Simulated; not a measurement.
Values are calculated unless marked as measured or tabulated.
Question: These are the eigenvalues of the occupied orbitals of an atom or ion with whole-number occupations (hartree). Level of theory: non-relativistic Kohn-Sham, BLYP, spin-unpolarised, spherical densities, point nucleus (a radial shooting solver on a logarithmic mesh with Libxc functionals).

orbital  eigenvalue
1s        -3860.772
2s        -672.5185
2p        -651.1681
3s        -170.6423
3p        -160.1466
3d        -140.5289
4s        -43.51092
4p        -38.63038
4d        -29.51891
4f        -16.86582
5s         -9.52900
5p         -7.61690
5d         -4.26637
6s         -1.48409
6p         -0.96774
5f         -0.49970
7s         -0.27733

Which element is it, and in what charge state? The configuration may be excited.

Answer: Z = 94, plutonium, charge +1: Pu+ in [Rn] 5f6 7s1. The list shows which subshells hold electrons but not how many an open one holds; the 1s level, -3860.8 hartree, gives Z - s = 87.9 by -(Z - s)^2/2, which with screening narrows Z to a few neighbours, and the depths of the outer levels then fix element, charge and occupations together.

Run time: the run behind this needed 0.11 s of wall time on one thread (processor not recorded).
